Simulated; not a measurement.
C2H8AlCl, singlet: a nudged elastic band.

The input file, in.yaml:

```yaml
crystal:
  periodic: [false, false, false]
  atoms:
    - {symbol: Al, position_ang: [-0.222740, 1.308460, 0.145206]}
    - {symbol: H, position_ang: [1.015837, 1.968956, 0.870271]}
    - {symbol: C, position_ang: [-0.219674, 0.616848, -1.667448]}
    - {symbol: Cl, position_ang: [-2.079743, 1.506077, 1.137075]}
    - {symbol: H, position_ang: [1.127548, -0.524808, 1.179998]}
    - {symbol: C, position_ang: [0.432745, -1.369388, 1.118677]}
    - {symbol: H, position_ang: [0.762563, 0.233234, -1.956082]}
    - {symbol: H, position_ang: [-0.956838, -0.178921, -1.799855]}
    - {symbol: H, position_ang: [-0.477547, 1.414373, -2.372691]}
    - {symbol: H, position_ang: [0.610853, -1.997066, 1.991338]}
    - {symbol: H, position_ang: [0.618804, -1.930208, 0.204698]}
    - {symbol: H, position_ang: [-0.611909, -1.047456, 1.148914]}
basis:
  gaussian: {orbitals: def2-SVP}
hamiltonian: {xc: pbe0, dispersion: d4}
neb:
  images: 5
  climbing: true
  max_iterations: 30
  initial_path: idpp
  spring: 500.0
  final_atoms:
    - {symbol: Al, position_ang: [-0.527704, 0.178433, 0.178547]}
    - {symbol: H, position_ang: [1.269512, 1.598520, 0.981872]}
    - {symbol: C, position_ang: [-0.275696, 0.584319, -1.705255]}
    - {symbol: Cl, position_ang: [-1.709163, 1.539180, 1.298423]}
    - {symbol: H, position_ang: [1.695723, 1.029021, 0.736638]}
    - {symbol: C, position_ang: [-0.004777, -1.470711, 1.064423]}
    - {symbol: H, position_ang: [0.623507, 0.112527, -2.111514]}
    - {symbol: H, position_ang: [-1.125044, 0.213929, -2.289549]}
    - {symbol: H, position_ang: [-0.211710, 1.660583, -1.883610]}
    - {symbol: H, position_ang: [0.174417, -1.319299, 2.131781]}
    - {symbol: H, position_ang: [0.893508, -1.910306, 0.621378]}
    - {symbol: H, position_ang: [-0.802671, -2.216096, 0.976968]}
```

Run by:

```bash
dft run in.yaml --threads 4 --pin off --events-out ev --progress --plain --max-ram 9574MiB
```

Output of the program:

```
Functional definition: PBE0
  name "PBE0"
  cite "Adamo & Barone, J. Chem. Phys. 110, 6158 (1999) doi:10.1063/1.478522"
  cite "Perdew, Burke & Ernzerhof, Phys. Rev. Lett. 77, 3865 (1996) doi:10.1103/PhysRevLett.77.3865"
  parent pbe
  parameter a = 0.25
  parameter kappa = 0.804
  parameter beta = 0.06672455060314922
  exchange = (1 - a)*pbe_x(kappa = kappa, mu = beta*pi^2/3) + a*exact_x
  correlation = pbe_c(beta = beta)
1105 factors; integrals over basis functions are off by at most 3.1e-4 eV
mean field evaluation 1: about -21300.8222 eV, gradient 5.6e1 eV
mean field evaluation 2: about -21298.8857 eV, gradient 5.9e1 eV
mean field evaluation 4: about -21308.5135 eV, gradient 1.9e0 eV
mean field evaluation 8: about -21308.5336 eV, gradient 6.7e-2 eV
mean field -21308.53361536 eV, -783.0741669217 hartree, gradient 2.6e-5 eV, S^2 0.000000; 0 other end points of the search recorded, 0 dependent functions left out
the calculation of the forces begins
reference -21308.53364619 eV, -783.0741680545 hartree; 25, 25 occupied and 79, 79 virtual orbitals, 1105 factors
1106 factors; integrals over basis functions are off by at most 4.6e-4 eV
mean field evaluation 16: about -21299.4173 eV, gradient 6.0e1 eV
mean field -21308.21978048 eV, -783.0626337024 hartree, gradient 2.7e-5 eV, S^2 0.000000; 0 other end points of the search recorded, 0 dependent functions left out
the calculation of the forces begins
reference -21308.21980930 eV, -783.0626347615 hartree; 25, 25 occupied and 79, 79 virtual orbitals, 1106 factors
WARN: NEB end point (image 0): max|allowed force component| = 2.625e-1 eV/Å (the criterion of neb.relax_end_points is 1.000e-2). That is over neb.f_tol: it is no minimum, so the barrier can be far off. Relax it first
WARN: NEB end point (image 6): max|allowed force component| = 3.485e-1 eV/Å (the criterion of neb.relax_end_points is 1.000e-2). That is over neb.f_tol: it is no minimum, so the barrier can be far off. Relax it first
1105 factors; integrals over basis functions are off by at most 8.1e-4 eV
mean field evaluation 32: about -21297.0119 eV, gradient 6.0e1 eV
mean field -21307.26912904 eV, -783.0276979065 hartree, gradient 4.1e-5 eV, S^2 0.000000; 0 other end points of the search recorded, 0 dependent functions left out
the calculation of the forces begins
reference -21307.26915980 eV, -783.0276990369 hartree; 25, 25 occupied and 79, 79 virtual orbitals, 1105 factors
1105 factors; integrals over basis functions are off by at most 8.4e-4 eV
mean field -21305.21268454 eV, -782.9521249651 hartree, gradient 6.5e-5 eV, S^2 0.000000; 0 other end points of the search recorded, 0 dependent functions left out
the calculation of the forces begins
reference -21305.21271495 eV, -782.9521260824 hartree; 25, 25 occupied and 79, 79 virtual orbitals, 1105 factors
1106 factors; integrals over basis functions are off by at most 2.2e-3 eV
mean field evaluation 64: about -21304.2825 eV, gradient 2.0e0 eV
mean field -21304.30706739 eV, -782.9188441485 hartree, gradient 2.4e-5 eV, S^2 0.000000; 0 other end points of the search recorded, 0 dependent functions left out
the calculation of the forces begins
reference -21304.30709745 eV, -782.9188452533 hartree; 25, 25 occupied and 79, 79 virtual orbitals, 1106 factors
1108 factors; integrals over basis functions are off by at most 1.3e-3 eV
mean field -21305.34916490 eV, -782.9571405257 hartree, gradient 2.6e-5 eV, S^2 0.000000; 0 other end points of the search recorded, 0 dependent functions left out
the calculation of the forces begins
reference -21305.34919427 eV, -782.9571416051 hartree; 25, 25 occupied and 79, 79 virtual orbitals, 1108 factors
1107 factors; integrals over basis functions are off by at most 1.2e-3 eV
mean field evaluation 96: about -21298.1450 eV, gradient 6.0e1 eV
mean field -21307.18107044 eV, -783.0244618126 hartree, gradient 2.5e-5 eV, S^2 0.000000; 0 other end points of the search recorded, 0 dependent functions left out
the calculation of the forces begins
reference -21307.18109929 eV, -783.0244628729 hartree; 25, 25 occupied and 79, 79 virtual orbitals, 1107 factors
NEB iter   1: max|band force component| = 3.644e0 eV/Å  barrier→ = 4.1950 eV  barrier← = 3.8870 eV  Δτ_max = 0.2000 Å  (180 SCF iters)
NEB iter   2: max|band force component| = 3.057e0 eV/Å  barrier→ = 2.5979 eV  barrier← = 2.2899 eV  Δτ_max = 0.1026 Å  (135 SCF iters)
NEB iter   3: max|band force component| = 2.570e0 eV/Å  barrier→ = 2.0397 eV  barrier← = 1.7317 eV  Δτ_max = 0.1032 Å  (136 SCF iters)
NEB iter   4: max|band force component| = 1.324e0 eV/Å  barrier→ = 1.6831 eV  barrier← = 1.3751 eV  Δτ_max = 0.2000 Å  (136 SCF iters)
NEB iter   5: max|band force component| = 2.262e0 eV/Å  barrier→ = 1.5698 eV  barrier← = 1.2618 eV  Δτ_max = 0.0790 Å  (136 SCF iters)
NEB iter   6: max|band force component| = 3.227e-1 eV/Å  barrier→ = 1.4829 eV  barrier← = 1.1749 eV  CI = image 3  Δτ_max = 0.1003 Å  (132 SCF iters)
NEB iter   7: max|band force component| = 2.038e-1 eV/Å  barrier→ = 1.4355 eV  barrier← = 1.1275 eV  CI = image 3  Δτ_max = 0.1219 Å  (129 SCF iters)
NEB iter   8: max|band force component| = 1.189e-1 eV/Å  barrier→ = 1.4127 eV  barrier← = 1.1047 eV  CI = image 3  Δτ_max = 0.0685 Å  (127 SCF iters)
NEB iter   9: max|band force component| = 1.138e-1 eV/Å  barrier→ = 1.4129 eV  barrier← = 1.1049 eV  CI = image 3  Δτ_max = 0.0415 Å  (130 SCF iters)
NEB iter  10: max|band force component| = 4.784e-2 eV/Å  barrier→ = 1.4088 eV  barrier← = 1.1008 eV  CI = image 3  CI's point: of a kind that is not told: the force calls were inconclusive, a negative curvature could not be distinguished from the path's own, the only one lies far off the path, or fixed occupations may fill a level only in part  Δτ_max = 0.0000 Å  (897 SCF iters)
Total energy: -21307.31023311 eV, -783.0292084531 hartree
Atom 0 at    -0.259796     0.663402     0.219337 Å, force    -0.017830     0.003619     0.004162 eV/Å
Atom 1 at     1.286814     1.038604     0.942274 Å, force    -0.013132    -0.016947    -0.014619 eV/Å
Atom 2 at    -0.220199     0.694093    -1.717653 Å, force     0.000165    -0.001496     0.007771 eV/Å
Atom 3 at    -1.759322     1.584934     1.398115 Å, force     0.000895    -0.008187    -0.005576 eV/Å
Atom 4 at     0.984606     0.027945     1.105797 Å, force     0.034989     0.009784     0.037348 eV/Å
Atom 5 at     0.202774    -1.235824     1.028705 Å, force    -0.011661    -0.045397    -0.023574 eV/Å
Atom 6 at     0.671110     0.185266    -2.117826 Å, force    -0.001538     0.004281     0.005237 eV/Å
Atom 7 at    -1.110138     0.189784    -2.128495 Å, force     0.002325    -0.000957    -0.003070 eV/Å
Atom 8 at    -0.221641     1.727117    -2.099200 Å, force    -0.002775    -0.002202    -0.006607 eV/Å
Atom 9 at     0.446946    -1.442947     2.082257 Å, force     0.003525     0.014716    -0.000962 eV/Å
Atom 10 at     0.826960    -1.868345     0.379447 Å, force    -0.003939     0.004735     0.000749 eV/Å
Atom 11 at    -0.848214    -1.563929     0.907342 Å, force     0.008975     0.038050    -0.000859 eV/Å
Dipole moment:     0.287745    -0.392190    -0.171343 e Å

[the SCF lines of later steps are left out]
```

The run took about 110 s on 4 CPU threads of an Arm Neoverse V1 (shared host).


The run ended normally. The spring constant of 500 eV/Å² is a hundred times the default.